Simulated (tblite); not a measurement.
1-aminopiperidine, C5H12N2.
Z-matrix (Å and degrees, GFN2-xTB geometry), rows numbered from 1:
```
N 
N   1  1.4152
C   2  1.4517  1  109.28
C   3  1.5240  2  109.71  1   171.82
C   4  1.5253  3  109.95  2    59.02
C   5  1.5249  4  109.01  3   -55.81
C   2  1.4548  1  113.52  3  -124.44
H   1  1.0159  2  108.40  3  -163.99
H   1  1.0269  2  111.66  3    76.95
H   3  1.1061  2  111.20  1   -66.58
H   3  1.0912  2  107.11  1    51.43
H   4  1.0911  3  109.52  2  -179.17
H   4  1.0906  3  108.69  2   -60.78
H   5  1.0932  4  109.56  3    64.07
H   5  1.0915  4  110.46  3  -177.13
H   6  1.0917  5  110.77  4   176.75
H   6  1.0910  5  109.40  4   -63.59
H   7  1.0955  2  108.06  1   -54.63
H   7  1.1085  2  111.20  1    63.84
```

Method: GFN2-xTB as coded in tblite; computed harmonic values from a numerical Hessian at the method's own geometry, unscaled. Errors from tens to a few hundred cm⁻¹ against measured bands are possible. One conformer, not necessarily the lowest.

Harmonic wavenumbers (cm⁻¹): 145.2, 216.9, 285.9, 319.6, 362.5, 400.7, 436.6, 451.9, 564.4, 821.7, 834.1, 889.4, 920.2, 951.2, 978.9, 991.8, 1010.7, 1086.3, 1094.6, 1126.6, 1130.0, 1144.4, 1165.0, 1204.7, 1237.5, 1248.1, 1251.4, 1286.6, 1325.2, 1343.4, 1344.9, 1351.3, 1362.4, 1469.2, 1478.8, 1481.5, 1483.5, 1499.1, 1557.3, 2767.1, 2795.3, 2939.2, 2960.7, 2976.1, 2981.0, 2987.9, 2990.3, 2995.3, 3001.1, 3185.1, 3377.4.

A = 4558, B = 2332, C = 1696 MHz; mass 100.100 u (most abundant isotopes); point group C1, symmetry number 1.

Q: Zero-point energy?

A: ½Σν̃ = 37605 cm⁻¹ = 107.52 kcal/mol.

Q: Give the ideal-gas entropy at 500 K and 1 bar in the rigid-rotor, harmonic-oscillator model (classical rotation).

A: Translation 42.32, rotation 28.82, vibration 29.31: S = 100.5 cal/(mol K).

Q: And Cp and H(500 K) − H(0)?

A: Cp = 49.05 cal/(mol K), of which vibrations give 41.10 (their classical limit is 51 R = 101.3); H(500 K) − H(0) = 12.89 kcal/mol without the zero-point energy, 8.91 from vibrations.

Q: Which modes carry the vibrational entropy at 500 K?

A: 145.2 cm⁻¹: 3.74; 216.9 cm⁻¹: 2.96; 285.9 cm⁻¹: 2.43; 319.6 cm⁻¹: 2.22; 362.5 cm⁻¹: 1.99; 400.7 cm⁻¹: 1.81 cal/(mol K); the other 45 give 14.17 together.

Q: Blend soft modes into free rotors: weight 1/[1 + (100 cm⁻¹/ν̃)⁴] for the oscillator and the rest for a rotor with moment μB/(μ + B), μ = h/(8π²ν), B = 10⁻⁴⁴ kg m². What vibrational entropy results?

A: 29.17 cal/(mol K) in place of 29.31, which changes −T·S at 500 K by +0.07 kcal/mol.

Hindered rotation and anharmonicity are outside this model. Other conformers, if any are populated, would add a mixing term that is left out. The structure is chiral; the term R ln 2 for an equal mix with its mirror image is left out.

The run took 0.4 s on an Arm Neoverse V2 with one thread, no GPU, shared host. This covers the Hessian and the dipole derivatives.
